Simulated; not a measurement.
The numbers below are computed, except where a source is named.
The einsteinium ion Es19+, 80 electrons, occupied as [Hg].

Code: a radial shooting solver on a logarithmic mesh with Libxc functionals. Model: Dirac Kohn-Sham, PBE, spin-unpolarised, spherical densities, point nucleus.

Energy parts (eV):
total: -922329.26
kinetic: 1188105.03
electron-nucleus: -2401577.13
Hartree: 305666.09
exchange-correlation: -14523.25

Orbitals (lengths in bohr, moments of r in powers of bohr; r(90%) holds 90 % of the orbital's charge):
| orbital | occ. | eigenvalue (eV) | <r^2> | r(90%) | <r> | small-component weight |
|---|---|---|---|---|---|---|
| 1s1/2 | 2 | -139389.6 | 0.0002104 | 0.0227 | 0.01216 | 1.52e-01 |
| 2s1/2 | 2 | -27121.93 | 0.003063 | 0.0800 | 0.05021 | 3.64e-02 |
| 2p1/2 | 2 | -26210.55 | 0.002076 | 0.0688 | 0.04023 | 3.65e-02 |
| 2p3/2 | 4 | -20653.41 | 0.003234 | 0.0838 | 0.05149 | 2.98e-02 |
| 3s1/2 | 2 | -7314.325 | 0.01990 | 0.194 | 0.1313 | 1.26e-02 |
| 3p1/2 | 2 | -6903.306 | 0.01775 | 0.187 | 0.1228 | 1.26e-02 |
| 3p3/2 | 4 | -5597.589 | 0.02378 | 0.214 | 0.1429 | 1.06e-02 |
| 3d3/2 | 4 | -4972.581 | 0.01768 | 0.191 | 0.1227 | 1.05e-02 |
| 3d5/2 | 6 | -4720.325 | 0.01925 | 0.198 | 0.1285 | 1.00e-02 |
| 4s1/2 | 2 | -2242.615 | 0.09064 | 0.405 | 0.2831 | 4.73e-03 |
| 4p1/2 | 2 | -2054.168 | 0.08961 | 0.406 | 0.2803 | 4.62e-03 |
| 4p3/2 | 4 | -1699.678 | 0.1153 | 0.459 | 0.3185 | 3.86e-03 |
| 4d3/2 | 4 | -1408.104 | 0.1123 | 0.461 | 0.3122 | 3.65e-03 |
| 4d5/2 | 6 | -1344.774 | 0.1200 | 0.477 | 0.3232 | 3.47e-03 |
| 4f5/2 | 6 | -961.5536 | 0.1084 | 0.469 | 0.3055 | 3.14e-03 |
| 4f7/2 | 8 | -943.9575 | 0.1119 | 0.476 | 0.3107 | 3.07e-03 |
| 5s1/2 | 2 | -817.3155 | 0.3604 | 0.798 | 0.5682 | 1.69e-03 |
| 5p1/2 | 2 | -739.0016 | 0.3812 | 0.824 | 0.5832 | 1.59e-03 |
| 5p3/2 | 4 | -642.3066 | 0.4772 | 0.920 | 0.6532 | 1.34e-03 |
| 5d3/2 | 4 | -525.9020 | 0.5435 | 0.992 | 0.6947 | 1.17e-03 |
| 5d5/2 | 6 | -510.1694 | 0.5747 | 1.02 | 0.7147 | 1.12e-03 |
| 6s1/2 | 2 | -394.2152 | 1.216 | 1.45 | 1.048 | 6.73e-04 |
| 6p1/2 | 0 | -362.0660 | 1.326 | 1.51 | 1.093 | 6.28e-04 |
| 6p3/2 | 0 | -329.8424 | 1.587 | 1.65 | 1.196 | 5.52e-04 |
| 7s1/2 | 0 | -235.8560 | 3.171 | 2.31 | 1.692 | 3.58e-04 |

The highest occupied level is 6s1/2 at -394.22 eV. The density falls to 0.001 e/bohr^3 at r = 2.00 bohr.

Time and hardware: the calculation behind this took 0.2 s (wall time) on one thread (processor not recorded).
